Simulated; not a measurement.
Results of a calculation; reference values are marked as such.
Ra LI, configuration [Ar] 3d10 4s1.75 4p6 4d2 5p0.25 (fractional occupations, a model configuration).

Level of theory: scalar-relativistic Kohn-Sham, AM05, spin-polarised, spherical densities, point nucleus; open shells are filled with parallel spins first (spin-orbit coupling, left out, can overturn this in heavy ions) (a radial shooting solver on a logarithmic mesh with Libxc functionals).

Energy parts (hartree):
| part | energy |
|---|---|
| total | -23139.6156 |
| kinetic | 27043.1785 |
| electron-nucleus | -54408.4119 |
| Hartree | 4544.3723 |
| exchange-correlation | -318.7545 |

Orbitals (lengths in bohr, moments of r in powers of bohr; <r^-3> diverges for s and p1/2; r(max) is where P^2 peaks):
[
 {"orbital": "1s up", "occ.": "1", "eigenvalue (hartree)": "-3923.771", "r(max)": "0.008777", "<1/r>": "113.7", "<r^2>": "0.0002960", "<r^-3>": "-"},
 {"orbital": "1s down", "occ.": "1", "eigenvalue (hartree)": "-3923.745", "r(max)": "0.008777", "<1/r>": "113.7", "<r^2>": "0.0002960", "<r^-3>": "-"},
 {"orbital": "2s up", "occ.": "1", "eigenvalue (hartree)": "-799.0196", "r(max)": "0.05163", "<1/r>": "26.78", "<r^2>": "0.004443", "<r^-3>": "-"},
 {"orbital": "2s down", "occ.": "1", "eigenvalue (hartree)": "-798.8990", "r(max)": "0.05163", "<1/r>": "26.78", "<r^2>": "0.004443", "<r^-3>": "-"},
 {"orbital": "2p up", "occ.": "3", "eigenvalue (hartree)": "-688.1884", "r(max)": "0.04364", "<1/r>": "22.84", "<r^2>": "0.003890", "<r^-3>": "39450"},
 {"orbital": "2p down", "occ.": "3", "eigenvalue (hartree)": "-688.0816", "r(max)": "0.04364", "<1/r>": "22.84", "<r^2>": "0.003890", "<r^-3>": "39460"},
 {"orbital": "3s up", "occ.": "1", "eigenvalue (hartree)": "-266.5615", "r(max)": "0.1451", "<1/r>": "10.02", "<r^2>": "0.02785", "<r^-3>": "-"},
 {"orbital": "3s down", "occ.": "1", "eigenvalue (hartree)": "-266.4759", "r(max)": "0.1451", "<1/r>": "10.03", "<r^2>": "0.02783", "<r^-3>": "-"},
 {"orbital": "3p up", "occ.": "3", "eigenvalue (hartree)": "-235.2344", "r(max)": "0.1465", "<1/r>": "8.911", "<r^2>": "0.02917", "<r^-3>": "9707"},
 {"orbital": "3p down", "occ.": "3", "eigenvalue (hartree)": "-235.1410", "r(max)": "0.1465", "<1/r>": "8.914", "<r^2>": "0.02914", "<r^-3>": "9712"},
 {"orbital": "3d up", "occ.": "5", "eigenvalue (hartree)": "-207.1588", "r(max)": "0.1191", "<1/r>": "8.309", "<r^2>": "0.02394", "<r^-3>": "1124"},
 {"orbital": "3d down", "occ.": "5", "eigenvalue (hartree)": "-207.0439", "r(max)": "0.1191", "<1/r>": "8.310", "<r^2>": "0.02393", "<r^-3>": "1125"},
 {"orbital": "4s up", "occ.": "1", "eigenvalue (hartree)": "-123.9736", "r(max)": "0.3088", "<1/r>": "4.819", "<r^2>": "0.1107", "<r^-3>": "-"},
 {"orbital": "4s down", "occ.": "0.75", "eigenvalue (hartree)": "-123.6449", "r(max)": "0.3088", "<1/r>": "4.818", "<r^2>": "0.1107", "<r^-3>": "-"},
 {"orbital": "4p up", "occ.": "3", "eigenvalue (hartree)": "-112.4242", "r(max)": "0.3223", "<1/r>": "4.391", "<r^2>": "0.1209", "<r^-3>": "3246"},
 {"orbital": "4p down", "occ.": "3", "eigenvalue (hartree)": "-112.1004", "r(max)": "0.3223", "<1/r>": "4.389", "<r^2>": "0.1209", "<r^-3>": "3243"},
 {"orbital": "4d up", "occ.": "2", "eigenvalue (hartree)": "-101.2958", "r(max)": "0.3160", "<1/r>": "4.102", "<r^2>": "0.1199", "<r^-3>": "369.9"},
 {"orbital": "4d down", "occ.": "0", "eigenvalue (hartree)": "-100.9706", "r(max)": "0.3159", "<1/r>": "4.101", "<r^2>": "0.1200", "<r^-3>": "369.8"},
 {"orbital": "5p up", "occ.": "0.25", "eigenvalue (hartree)": "-65.84677", "r(max)": "0.5786", "<1/r>": "2.588", "<r^2>": "0.3508", "<r^-3>": "1440"},
 {"orbital": "5p down", "occ.": "0", "eigenvalue (hartree)": "-65.64824", "r(max)": "0.5793", "<1/r>": "2.582", "<r^2>": "0.3519", "<r^-3>": "1434"}
]

The highest occupied level is 5p up at -1791.8 eV. The configuration is held as typed, so some empty levels lie below it. Summed over all electrons, <r^2> = 1.749 bohr^2, which gives a Langevin (diamagnetic) susceptibility term of -1.39 x 10^-6 cm^3/mol. The density falls to 0.001 e/bohr^3 at r = 1.04 bohr.

The run behind this needed 0.3 s (wall time) on one thread (processor not recorded).
